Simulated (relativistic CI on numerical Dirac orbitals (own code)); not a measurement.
# Level scheme of Rn XXXVI

Calculated at this level of theory: Dirac-Coulomb-Breit CI, separate exchange-only KLI orbitals for each configuration, QED by a radiative potential, unscaled Slater integrals (own radial code, finite nucleus).

Configurations in the expansion (outside the closed core [Ar] 3d10 4p6 4d10): 4s2 4f5, 4s2 4f4 5s, 4s2 4f4 5p, 4s2 4f3 5s2, 4s2 4f3 5s 5p, 4s 4f6, 4s2 4f3 5p2, 4s2 4f4 6s. Levels of other configurations are missing.

```
No.  Configuration  Term     J  E (cm⁻¹)    %  Next component (%)  Landé g   jj configuration (%)
 41        4s2 4f5   4I°  11/2    195944   41              16 4K°    0.995   4f5/2^2 4f7/2^3 (63)
 42        4s2 4f5   4G°   5/2    196412   34              29 6P°    1.129   4f5/2^3 4f7/2^2 (72)
 43        4s2 4f5   6H°  13/2    198821   28              25 4L°    1.053   4f5/2^2 4f7/2^3 (59)
 44        4s2 4f5   4G°   7/2    200209   47              16 4H°    1.005   4f5/2^3 4f7/2^2 (65)
 45        4s2 4f5   2H°  11/2    205166   38              21 4I°    1.061   4f5/2^3 4f7/2^2 (62)
 46        4s2 4f5   2P°   3/2    205300   25              21 6P°    1.375   4f5/2^3 4f7/2^2 (81)
 47        4s2 4f5   2K°  15/2    206952   35              26 2L°    1.065   4f5/2^3 4f7/2^2 (67)
 48        4s2 4f5   4F°   7/2    207498   31              25 2G°    1.137   4f5/2^3 4f7/2^2 (58)
 49        4s2 4f5   4F°   9/2    209681   33              19 4H°    1.063   4f5/2^3 4f7/2^2 (59)
 50        4s2 4f5   6P°   7/2    210756   28              24 4D°    1.315   4f5/2^2 4f7/2^3 (43)
 51        4s2 4f5   4K°  17/2    214155   53              29 4M°    1.089   4f5/2^2 4f7/2^3 (95)
 52        4s2 4f5   4F°   5/2    214918   36              21 2D°    1.057   4f5/2^3 4f7/2^2 (60)
 53        4s2 4f5   4D°   3/2    216469   45              17 2P°    1.224   4f5/2^2 4f7/2^3 (64)
 54        4s2 4f5   4G°   5/2    220016   42              24 4F°    0.891   4f5/2^2 4f7/2^3 (51)
 55        4s2 4f5   2H°  11/2    221666   34              21 4I°    1.065   4f5/2^3 4f7/2^2 (68)
 56        4s2 4f5   4G°   9/2    223092   39              16 4I°    1.061   4f5/2^2 4f7/2^3 (54)
 57        4s2 4f5   4M°  19/2    223203   48              32 2M°    1.044   4f5/2^2 4f7/2^3 (89)
 58        4s2 4f5   2I°  13/2    224433   29              25 4H°    1.058   4f5/2^3 4f7/2^2 (79)
 59        4s2 4f5   4K°  15/2    225953   55              25 4L°    1.049   4f5/2^2 4f7/2^3 (96)
 60        4s2 4f5   4P°   1/2    226850   72              21 4D°    1.891   4f5/2^2 4f7/2^3 (74)
 61        4s2 4f5   4G°   7/2    230920   25              24 4H°    1.039   4f5/2^3 4f7/2^2 (48)
 62        4s2 4f5   4H°   9/2    231327   28              26 2G°    1.059   4f5/2^2 4f7/2^3 (65)
 63        4s2 4f5   2O°  21/2    232376   51              48 4M°    1.042   4f5/2^2 4f7/2^3 (84)
 64        4s2 4f5   4L°  19/2    233746   53              43 2N°    1.061   4f5/2^2 4f7/2^3 (96)
 65        4s2 4f5   4F°   9/2    236664   28              22 2H°    1.085   4f5/2^2 4f7/2^3 (61)
 66        4s2 4f5   4G°  11/2    237642   34              18 4I°    1.096   4f5/2^2 4f7/2^3 (50)
 67        4s2 4f5   4F°   7/2    239901   45              26 4D°    1.235   4f5/2^2 4f7/2^3 (70)
 68        4s2 4f5   2M°  17/2    241711   50              26 4L°    1.010   4f5/2^2 4f7/2^3 (91)
 69        4s2 4f5   4H°  13/2    243136   42              33 2K°    1.079   4f5/2^2 4f7/2^3 (74)
 70        4s2 4f5   2F°   5/2    246447   27              23 4D°    1.026   4f5/2^2 4f7/2^3 (66)
 71        4s2 4f5   4H°  11/2    250995   29              24 4K°    1.045   4f5/2^2 4f7/2^3 (65)
 72        4s2 4f5   4F°   3/2    252771   32              19 4D°    1.151   4f5/2^2 4f7/2^3 (59)
 73        4s2 4f5   4P°   1/2    253189   46              36 4D°    1.323   4f5/2^3 4f7/2^2 (76)
 74        4s2 4f5   4H°   7/2    253729   44              14 4F°    0.910   4f5/2^2 4f7/2^3 (44)
 75        4s2 4f5   4P°   5/2    256157   35              22 4F°    1.374   4f5/2^2 4f7/2^3 (76)
 76        4s2 4f5   4I°  15/2    258192   42              37 2L°    1.072   4f5/2^2 4f7/2^3 (71)
 77        4s2 4f5   4H°  11/2    258391   22              20 2H°    1.053   4f5/2^2 4f7/2^3 (71)
 78        4s2 4f5   4I°  13/2    258557   38              37 2K°    1.052   4f5/2^2 4f7/2^3 (68)
 79        4s2 4f5   4G°   9/2    259758   40              17 4F°    1.076   4f5/2^2 4f7/2^3 (46)
 80        4s2 4f5   2O°  23/2    260623  100                        1.039  4f5/2^2 4f7/2^3 (100)
 81        4s2 4f5   4K°  17/2    266628   43              40 2L°    1.090   4f5/2^3 4f7/2^2 (53)
 82        4s2 4f5   4G°   5/2    268628   36              22 4D°    1.106   4f5/2^2 4f7/2^3 (67)
 83        4s2 4f5   2F°   7/2    268756   40              37 2G°    1.035   4f5/2^2 4f7/2^3 (80)
 84        4s2 4f5   2G°   7/2    269921   24              23 4H°    1.002   4f5/2^2 4f7/2^3 (56)
 85        4s2 4f5   4G°  11/2    270699   35              31 2H°    1.105   4f5/2^2 4f7/2^3 (53)
 86        4s2 4f5   2D°   3/2    271617   46              24 4P°    1.228   4f5/2^2 4f7/2^3 (74)
 87        4s2 4f5   2H°   9/2    271797   33              24 4F°    1.076   4f5/2^2 4f7/2^3 (65)
 88        4s2 4f5   4I°  15/2    272664   37              28 2L°    1.088     4f5/2 4f7/2^4 (41)
 89        4s2 4f5   4I°  13/2    274913   33              26 2I°    1.073   4f5/2^3 4f7/2^2 (64)
 90        4s2 4f5   4F°   3/2    275566   33              20 2P°    1.025   4f5/2^3 4f7/2^2 (50)
 91        4s2 4f5   2F°   7/2    277840   37              19 2G°    1.073   4f5/2^2 4f7/2^3 (56)
 92        4s2 4f5   4K°  13/2    279052   36              25 4I°    1.041   4f5/2^2 4f7/2^3 (64)
 93        4s2 4f5   2I°  11/2    282992   36              34 2H°    1.043   4f5/2^2 4f7/2^3 (72)
 94        4s2 4f5   4K°  15/2    283677   58              13 2L°    1.076   4f5/2^2 4f7/2^3 (60)
 95        4s2 4f5   2L°  17/2    285073   88               7 4K°    1.057   4f5/2^2 4f7/2^3 (74)
 96        4s2 4f5   4H°  11/2    286118   33              27 2H°    1.077   4f5/2^2 4f7/2^3 (50)
 97        4s2 4f5   4H°  13/2    290257   36              20 2K°    1.085     4f5/2 4f7/2^4 (47)
 98        4s2 4f5   4G°   9/2    290613   25              23 2H°    1.025   4f5/2^3 4f7/2^2 (37)
 99        4s2 4f5   2F°   5/2    290844   31              30 2D°    1.076   4f5/2^2 4f7/2^3 (64)
100        4s2 4f5   2F°   5/2    292300   33              27 2D°    1.030   4f5/2^2 4f7/2^3 (69)
101        4s2 4f5   4D°   1/2    294255   59              19 2P°    0.589   4f5/2^2 4f7/2^3 (42)
102        4s2 4f5   4H°   9/2    295064   30              27 2H°    0.980   4f5/2^3 4f7/2^2 (53)
103        4s2 4f5   2I°  13/2    298876   62              11 4H°    1.068   4f5/2^2 4f7/2^3 (50)
104        4s2 4f5   4K°  17/2    300282   39              30 2L°    1.091     4f5/2 4f7/2^4 (79)
105        4s2 4f5   2H°   9/2    301519   51              20 4H°    0.973   4f5/2^2 4f7/2^3 (64)
106        4s2 4f5   4F°   3/2    302832   25              22 4D°    1.073   4f5/2^2 4f7/2^3 (52)
107        4s2 4f5   2I°  11/2    302865   33              22 4G°    1.074   4f5/2^2 4f7/2^3 (41)
108        4s2 4f5   4G°   7/2    303498   29              24 4D°    1.084   4f5/2^2 4f7/2^3 (64)
109        4s2 4f5   4P°   1/2    307135   47              39 4D°    1.324   4f5/2^2 4f7/2^3 (42)
110        4s2 4f5   2M°  19/2    309015   54              27 4L°    1.064     4f5/2 4f7/2^4 (95)
```

Energies count from the lowest computed level; ° marks odd parity. Filled j subshells are mostly left out of the jj labels.

The mean weight of the leading LS term, summed over parents, in these 70 levels is 40 %, and that of the leading jj configuration (from the same eigenvectors) 65 %, so jj coupling describes them better and the LS labels are nominal.

At this charge energies of transitions that change n are usually good to better than 1 %, and those within a shell (Δn = 0) to a few per cent. Terms inside the open d or f shell come out 10 to 20 % too wide with unscaled integrals.

LS names give the leading component of a level, which can be under half, so a name can repeat, a term be missing and a line seem to break the LS rules.

Run time: the run behind this took 1.2 s of wall time on one thread (processor not recorded).
